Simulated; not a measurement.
Start from `BSC(O)OC` and change one atom or group to get `COC(N)O`.

PBE0-D4/def2-TZVP geometries, multiplicity 1. Each molecule was computed in one conformer, which needn't be the lowest.

```csv
property,`BSC(O)OC`
HOMO–LUMO gap (PBE0/def2-TZVPP) / eV,6.67
HOMO energy (PBE/def2-TZVPP) / eV,-6.49
size of the dipole moment (ωB97M-V/def2-TZVPP) / D,1.67
HOMO energy (ωB97M-V/def2-TZVPP) / eV,-10.07
LUMO energy (B3LYP/def2-TZVPP) / eV,-1.37
HOMO energy (PBE0/def2-TZVPP) / eV,-7.85
```

Question: What does the change do to each property? (Estimate.)

Answer: the program gave:
```tsv
property	`COC(N)O`	shift
HOMO–LUMO gap (PBE0/def2-TZVPP) / eV	8.93	2.26
HOMO energy (PBE/def2-TZVPP) / eV	-6.11	0.38
size of the dipole moment (ωB97M-V/def2-TZVPP) / D	1.11	-0.56
HOMO energy (ωB97M-V/def2-TZVPP) / eV	-10.13	-0.06
LUMO energy (B3LYP/def2-TZVPP) / eV	0.85	2.22
HOMO energy (PBE0/def2-TZVPP) / eV	-7.69	0.16
```

With PBE0 the HOMO rises by 0.16 eV and the LUMO rises by 2.42 eV, so the gap widens by about 2.26 eV. PBE moves the HOMO by 0.38 eV and ωB97M-V by -0.06 eV. Dipoles are sizes alone; their direction can turn.

B3LYP here is the variant with VWN-RPA as its local correlation; programs differ in this.

Positive LUMOs are unbound, so they and the gaps depend on the basis.

Wall times of runs on species here (12 to 13 atoms): PBE0-D4/def2-TZVPP single point (2 runs), 1.7 to 4 s each on 2 to 4 threads, plus one NVIDIA H100 GPU for one of the runs; PBE0-D4/def2-TZVP relaxation (2 runs), 15 to 30 s each on 2 to 4 threads, plus one NVIDIA H100 GPU for one of the runs. They ran on AMD EPYC 7R13 or Intel Xeon Platinum 8488C. The hosts and some GPUs were shared, and the program was a development build.
